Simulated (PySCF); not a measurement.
HOMO–LUMO gap of the Kohn–Sham levels of molecules with a metal or metalloid centre, at PBE and at CAM-B3LYP.

Values in eV, from PySCF. Where two bases are given, the first is that of PBE. CAM-B3LYP is a level with its own limits.

```json
[
 {"system": "Ge(Cl)(Br)2(Et) singlet", "basis": "def2-TZVP", "PBE": "4.68", "CAM-B3LYP": "9.19", "PBE − CAM-B3LYP": "-4.51"},
 {"system": "Sn(OH)2(OMe)(NH2) singlet", "basis": "def2-TZVP", "PBE": "3.96", "CAM-B3LYP": "8.98", "PBE − CAM-B3LYP": "-5.01"},
 {"system": "Zn(Br)(NH2) singlet", "basis": "def2-TZVP", "PBE": "4.07", "CAM-B3LYP": "8.56", "PBE − CAM-B3LYP": "-4.49"},
 {"system": "Al(F)2(SeH) singlet", "basis": "def2-TZVP", "PBE": "4.76", "CAM-B3LYP": "8.89", "PBE − CAM-B3LYP": "-4.13"},
 {"system": "Si(Cl)(SiH3)3 singlet", "basis": "def2-TZVP", "PBE": "4.74", "CAM-B3LYP": "9.05", "PBE − CAM-B3LYP": "-4.31"},
 {"system": "B(OMe)(SiH3)2 singlet", "basis": "def2-TZVP", "PBE": "3.47", "CAM-B3LYP": "7.97", "PBE − CAM-B3LYP": "-4.50"},
 {"system": "C[Si](C)(C)CB(O)O singlet", "basis": "def2-SVP", "PBE": "6.67", "CAM-B3LYP": "11.16", "PBE − CAM-B3LYP": "-4.49"},
 {"system": "Al(Br)3 singlet", "basis": "def2-TZVP", "PBE": "4.98", "CAM-B3LYP": "9.33", "PBE − CAM-B3LYP": "-4.34"},
 {"system": "Ge(Br)(OH) singlet", "basis": "def2-TZVP", "PBE": "3.31", "CAM-B3LYP": "7.44", "PBE − CAM-B3LYP": "-4.13"},
 {"system": "Ge(F)3(SiMe3) singlet", "basis": "def2-SVP", "PBE": "5.94", "CAM-B3LYP": "10.62", "PBE − CAM-B3LYP": "-4.68"},
 {"system": "Al(GeH3)(OH)2 singlet", "basis": "def2-TZVP", "PBE": "5.64", "CAM-B3LYP": "9.74", "PBE − CAM-B3LYP": "-4.09"},
 {"system": "Ga(CF3)2(Cl) singlet", "basis": "def2-TZVP", "PBE": "4.27", "CAM-B3LYP": "8.82", "PBE − CAM-B3LYP": "-4.56"},
 {"system": "Al(OH)3(py) singlet", "basis": "def2-SVP", "PBE": "2.93", "CAM-B3LYP": "8.22", "PBE − CAM-B3LYP": "-5.28"},
 {"system": "C[SiH](C)CC[SiH2]N singlet", "basis": "def2-SVP", "PBE": "5.78", "CAM-B3LYP": "10.47", "PBE − CAM-B3LYP": "-4.69"},
 {"system": "[CH3][Ge]([CH3])([CH3])[SiH2]N singlet", "basis": "def2-SVP", "PBE": "5.15", "CAM-B3LYP": "9.79", "PBE − CAM-B3LYP": "-4.64"},
 {"system": "Se(Et)(OSiH3) singlet", "basis": "def2-TZVP", "PBE": "2.91", "CAM-B3LYP": "7.57", "PBE − CAM-B3LYP": "-4.65"},
 {"system": "C[Si](C)(C)/C=C/B(O)O singlet", "basis": "def2-SVP", "PBE": "4.77", "CAM-B3LYP": "9.35", "PBE − CAM-B3LYP": "-4.58"},
 {"system": "Ga(H)(Me)2(NH3) singlet", "basis": "def2-TZVP", "PBE": "4.78", "CAM-B3LYP": "8.92", "PBE − CAM-B3LYP": "-4.14"},
 {"system": "Ge(F)2(OH)2 singlet", "basis": "def2-TZVP", "PBE": "6.33", "CAM-B3LYP": "11.72", "PBE − CAM-B3LYP": "-5.39"},
 {"system": "Sn(Cl)4 singlet", "basis": "def2-TZVP", "PBE": "3.96", "CAM-B3LYP": "8.66", "PBE − CAM-B3LYP": "-4.70"},
 {"system": "B(I)3 singlet", "basis": "def2-TZVP", "PBE": "3.01", "CAM-B3LYP": "7.15", "PBE − CAM-B3LYP": "-4.14"},
 {"system": "Ge(NH2)(SH) singlet", "basis": "def2-TZVP", "PBE": "3.69", "CAM-B3LYP": "7.72", "PBE − CAM-B3LYP": "-4.03"},
 {"system": "Cd(Br)(SiMe3) singlet", "basis": "def2-TZVP", "PBE": "2.62", "CAM-B3LYP": "6.20", "PBE − CAM-B3LYP": "-3.58"},
 {"system": "Si(Et)(OH)(OMe)(NH2) singlet", "basis": "def2-SVP", "PBE": "6.08", "CAM-B3LYP": "10.73", "PBE − CAM-B3LYP": "-4.66"}
]
```

Question: What do these rows say about the size and sign of the difference from CAM-B3LYP?

Answer: The mean difference from CAM-B3LYP is -4.49 eV (median -4.51) and the mean absolute one 4.49 eV (median 4.51); PBE lies above in 0 and below in 24 of 24 cases. It is closest for Cd(Br)(SiMe3) singlet (-3.58), Ge(NH2)(SH) singlet (-4.03), Al(GeH3)(OH)2 singlet (-4.09) and furthest off for Ge(F)2(OH)2 singlet (-5.39), Al(OH)3(py) singlet (-5.28), Sn(OH)2(OMe)(NH2) singlet (-5.01).
